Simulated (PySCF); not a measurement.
H$_{8}$N$_{3}$Si$_{3}$, charge +1, singlet, geometry from GFN2-xTB (a state made from the parent by changing its charge); HF/3-21G (PySCF).

The PySCF input:
```python
from pyscf import gto, scf

mol = gto.Mole()
mol.atom = '''
    N     0.62299801   -1.54036233    0.08250806
    Si    1.73964170   -0.32533015   -0.18897763
    N     1.11405294    1.22550422   -0.16891072
    Si   -0.60285170    1.73300251    0.00928528
    N    -1.49639650    0.25526403   -0.12757313
    Si   -1.16019011   -1.39605226    0.27350873
    H     0.95028882   -2.49475643    0.13332461
    H     3.13092010   -0.59443914   -0.43434845
    H     1.74763573    2.00385493   -0.28412092
    H    -0.88752388    2.57630217   -1.14445312
    H    -0.67403132    2.35717295    1.32784228
    H    -2.47003439    0.41044644   -0.34095973
    H    -1.73856370   -2.26547213   -0.74299525
    H    -1.41567068   -1.73863140    1.67011209
'''
mol.basis = '3-21g'
mol.charge = 1
mol.verbose = 4
mol.build()

mf = scf.RHF(mol)
mf.diis_space = 20
mf.kernel()
```

It wrote (shortened):

```
PySCF version 2.14.0

[INPUT] verbose = 4
[INPUT] num. atoms = 14
[INPUT] num. electrons = 70
[INPUT] charge = 1
[INPUT] spin (= nelec alpha-beta = 2S) = 0
[INPUT] symmetry False subgroup None
[INPUT] Mole.unit = angstrom
[INPUT] Symbol           X                Y                Z      unit          X                Y                Z       unit  Magmom
[INPUT]  1 N      0.622998010000  -1.540362330000   0.082508060000 AA    1.177295615049  -2.910862936297   0.155917636469 Bohr   0.0
[INPUT]  2 Si     1.739641700000  -0.325330150000  -0.188977630000 AA    3.287446367873  -0.614784883564  -0.357115964369 Bohr   0.0
[INPUT]  3 N      1.114052940000   1.225504220000  -0.168910720000 AA    2.105254944867   2.315867340299  -0.319195000303 Bohr   0.0
[INPUT]  4 Si    -0.602851700000   1.733002510000   0.009285280000 AA   -1.139224606728   3.274900117084   0.017546636190 Bohr   0.0
[INPUT]  5 N     -1.496396500000   0.255264030000  -0.127573130000 AA   -2.827779558758   0.482379106153  -0.241078276554 Bohr   0.0
[INPUT]  6 Si    -1.160190110000  -1.396052260000   0.273508730000 AA   -2.192441560329  -2.638156426980   0.516856592378 Bohr   0.0
[INPUT]  7 H      0.950288820000  -2.494756430000   0.133324610000 AA    1.795785609036  -4.714406400198   0.251946998564 Bohr   0.0
[INPUT]  8 H      3.130920100000  -0.594439140000  -0.434348450000 AA    5.916581506896  -1.123327172322  -0.820799613129 Bohr   0.0
[INPUT]  9 H      1.747635730000   2.003854930000  -0.284120920000 AA    3.302552895204   3.786737011059  -0.536910725059 Bohr   0.0
[INPUT] 10 H     -0.887523880000   2.576302170000  -1.144453120000 AA   -1.677177062211   4.868505515423  -2.162702959204 Bohr   0.0
[INPUT] 11 H     -0.674031320000   2.357172950000   1.327842280000 AA   -1.273734594179   4.454411303733   2.509258245818 Bohr   0.0
[INPUT] 12 H     -2.470034390000   0.410446440000  -0.340959730000 AA   -4.667688515357   0.775631360403  -0.644320509206 Bohr   0.0
[INPUT] 13 H     -1.738563700000  -2.265472130000  -0.742995250000 AA   -3.285409243110  -4.281121868535  -1.404057534353 Bohr   0.0
[INPUT] 14 H     -1.415670680000  -1.738631400000   1.670112090000 AA   -2.675229867777  -3.285537177569   3.156054447425 Bohr   0.0

nuclear repulsion = 458.306940387727
number of shells = 52
number of NR pGTOs = 150
number of NR cGTOs = 82
basis = 3-21g
ecp = {}

******** <class 'pyscf.scf.hf.RHF'> ********
method = RHF
initial guess = minao
damping factor = 0
level_shift factor = 0
DIIS = <class 'pyscf.scf.diis.CDIIS'>
diis_start_cycle = 1
diis_space = 20
diis_damp = 0
SCF conv_tol = 1e-09
SCF conv_tol_grad = None
SCF max_cycles = 50
direct_scf = True
direct_scf_tol = 1e-13
Set gradient conv threshold to 3.16228e-05
Initial guess from minao.
init E= -1029.62103188795
  HOMO = -0.283631031921762  LUMO = 0.0194366341544177  gap/eV = 8.24689
cycle= 1 E= -1029.16882165908  delta_E= 0.452  |g|= 0.414  |ddm|= 3.42
  HOMO = -0.525229139838781  LUMO = -0.122105663322697  gap/eV = 10.96955
cycle= 2 E= -1029.22994201186  delta_E= -0.0611  |g|= 0.102  |ddm|= 0.672
  HOMO = -0.545957141523359  LUMO = -0.0973270731140246  gap/eV = 12.20785
cycle= 3 E= -1029.23344570083  delta_E= -0.0035  |g|= 0.0519  |ddm|= 0.164
  HOMO = -0.534033829908932  LUMO = -0.0925395864492109  gap/eV = 12.01367
cycle= 4 E= -1029.23406191016  delta_E= -0.000616  |g|= 0.00534  |ddm|= 0.0552
  HOMO = -0.535375021908746  LUMO = -0.0944393628063325  gap/eV = 11.99847
cycle= 5 E= -1029.23407650237  delta_E= -1.46e-05  |g|= 0.00119  |ddm|= 0.0112
  HOMO = -0.5353871135987  LUMO = -0.0942639416461413  gap/eV = 12.00357
cycle= 6 E= -1029.23407761076  delta_E= -1.11e-06  |g|= 0.000287  |ddm|= 0.00343
  HOMO = -0.535410139263598  LUMO = -0.0942615360782137  gap/eV = 12.00426
cycle= 7 E= -1029.23407768064  delta_E= -6.99e-08  |g|= 9.64e-05  |ddm|= 0.000773
  HOMO = -0.535401803719576  LUMO = -0.0942635989175651  gap/eV = 12.00398
cycle= 8 E= -1029.23407768624  delta_E= -5.6e-09  |g|= 4.1e-05  |ddm|= 0.000185
  HOMO = -0.535403846058025  LUMO = -0.0942606111403261  gap/eV = 12.00412
cycle= 9 E= -1029.23407768712  delta_E= -8.73e-10  |g|= 7.64e-06  |ddm|= 8e-05
  HOMO = -0.535403407571931  LUMO = -0.094262112510568  gap/eV = 12.00407
Extra cycle  E= -1029.23407768716  delta_E= -4.09e-11  |g|= 3.55e-06  |ddm|= 1.47e-05
converged SCF energy = -1029.23407768716
```
